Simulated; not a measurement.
The gradient vanishes at this geometry of SH3.

```xyz
4

S     -0.3347     0.0000     0.0000
H     -0.3378     0.0000     1.5045
H     -0.3378     0.0000    -1.5045
H      1.0103     0.0000     0.0000
```
Charge 0, spin multiplicity 2.

Problem. Minimum or saddle, according to PBE-D3(BJ)/def2-TZVP, unrestricted?

Solution. First-order saddle, 518i cm⁻¹. Modes (cm⁻¹): 518i, 834, 855, 1215, 1782, 2674. The lowest imaginary mode moves mainly H2, H3. Stepping along it and relaxing lowers the energy by 0.045 eV: the bonds are kept, in a shape that is T-shaped and slightly pyramidal (that point against this one: sorted bond angles differing by up to 25°), and the point group is then Cs (minimum). The finite-difference Hessian keeps the D3 coordination weights fixed. At the final point <S²> = 0.76.
